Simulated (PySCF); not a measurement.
Electron correlation in C- (carbon, charge -1)

[He] 2s2 2p3, high-spin 4S determinant. Computed with PySCF 2.14 in x2c-QZVPPall with one added diffuse shell each of s, p, d, f type (8s5p4d3f1g, 73 functions), with the spin-free X2C one-electron Hamiltonian (Gaussian nucleus). Frozen: nothing; 7 electrons correlated.

```json
{"level": "CCSD", "correlation energy (mhartree)": "-138.32"}
{"level": "(T)", "correlation energy (mhartree)": "-5.32"}
{"level": "CCSD(T)", "correlation energy (mhartree)": "-143.64"}
```

Diagnostics: T1 = 0.017, D1 = 0.0349, largest double amplitude 0.033.

Cost of the coupled-cluster step: roughly 19 core-seconds, for 7 correlated electrons.

Iterations:

```
CC2 = 0
CCSD nocc = (np.int64(5), np.int64(2)), nmo = (73, 73)
frozen orbitals [[], []]
max_cycle = 100
direct = 0
conv_tol = 1e-08
conv_tol_normt = 1e-06
diis_space = 8
diis_start_cycle = 0
Init t2, MP2 energy = -0.123211633866193
Init E_corr(UCCSD) = -0.123211633935218
cycle = 1  E_corr(UCCSD) = -0.134084635631805  dE = -0.0108730017  norm(t1,t2) = 0.0439684
cycle = 2  E_corr(UCCSD) = -0.136773448668723  dE = -0.00268881304  norm(t1,t2) = 0.0186633
cycle = 3  E_corr(UCCSD) = -0.138234047041105  dE = -0.00146059837  norm(t1,t2) = 0.0119431
cycle = 4  E_corr(UCCSD) = -0.138430421744112  dE = -0.000196374703  norm(t1,t2) = 0.00422436
cycle = 5  E_corr(UCCSD) = -0.13830733367086  dE = 0.000123088073  norm(t1,t2) = 0.00198123
cycle = 6  E_corr(UCCSD) = -0.138314194469307  dE = -6.86079845e-06  norm(t1,t2) = 0.000365339
cycle = 7  E_corr(UCCSD) = -0.138319680346031  dE = -5.48587672e-06  norm(t1,t2) = 0.000109112
cycle = 8  E_corr(UCCSD) = -0.138318122662743  dE = 1.55768329e-06  norm(t1,t2) = 4.84349e-05
cycle = 9  E_corr(UCCSD) = -0.138318546427404  dE = -4.23764661e-07  norm(t1,t2) = 1.8126e-05
cycle = 10  E_corr(UCCSD) = -0.138318688358807  dE = -1.41931403e-07  norm(t1,t2) = 6.26888e-06
cycle = 11  E_corr(UCCSD) = -0.138318707773912  dE = -1.94151047e-08  norm(t1,t2) = 2.19887e-06
cycle = 12  E_corr(UCCSD) = -0.138318712382037  dE = -4.60812546e-09  norm(t1,t2) = 6.40598e-07
UCCSD converged
E(UCCSD) = -37.86341797978145  E_corr = -0.1383187123820373
UCCSD(T) correction = -0.0053237433881637
```

This basis was not built for core-valence correlation, so the inner-shell part is incomplete.
